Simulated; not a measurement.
Isolated molecules relaxed with PBE0-D4/def2-TZVP; ΔE leaves out vibrations. CCSD(T)/CBS adds triple-zeta CCSD(T) − MP2 to the extrapolated MP2 energy (def2 sets, frozen cores). DFT in def2-TZVPP. For Se outer-core shells are correlated without core-valence functions, which leaves a few kJ/mol of doubt a bond. Scalar relativity is left out up to krypton. Each species was taken in one conformer, which may not be the lowest.

Reaction (ligand exchange at a B–C bond): `C=C=C(F)BC` + `NC=[Se]` → `CBNC=[Se]` + `C=C=CF`

```json
{"level": "PBE-D4", "ΔE (kJ/mol)": "-64.5"}
{"level": "ωB97M-V", "ΔE (kJ/mol)": "-68.8"}
{"level": "PBE", "ΔE (kJ/mol)": "-63.8"}
{"level": "PBE0", "ΔE (kJ/mol)": "-66.7"}
{"level": "HF/def2-TZVPP", "ΔE (kJ/mol)": "-72.1"}
{"level": "HF/def2-QZVPP", "ΔE (kJ/mol)": "-72.2"}
{"level": "SCS-MP2/def2-QZVPP", "ΔE (kJ/mol)": "-77.0"}
{"level": "CCSD/CBS(def2)", "ΔE (kJ/mol)": "-76.5"}
```

Q: What does CCSD(T)/CBS give? (An estimate is asked.)

A: the program gave: -76.9 kJ/mol. The listed levels differ from it by 12.4, 8.1, 13.1, 10.2, 4.8, 4.7, -0.1, 0.4 kJ/mol.

Largest T1 diagnostic among the species: 0.017.

In def2-TZVPP, CCSD(T) changes the Hartree–Fock value by −7.0 kJ/mol (the triples alone add −0.3 kJ/mol) and MP2 changes it by −5.4 kJ/mol.

CCSD(T)/CBS has its own doubt, a few kJ/mol and more with outer-core shells, so smaller differences from it don't rank the levels.

Wall times of runs on species here (6 to 12 atoms): PBE-D4/def2-TZVPP single point (4 runs), 1.2 to 2.6 s each; B97M-V/def2-TZVPP single point (3 runs), 6.5 to 22 s each; PBE0-D4/def2-TZVP relaxation (4 runs), 14 to 42 s each; PBE0-D4/def2-TZVP vibrational analysis (3 runs), 59 s to 7.5 min each. They ran on 2 to 4 threads of various AMD EPYC and Arm Neoverse processors (where recorded). Some hosts were shared, and the program was a development build.
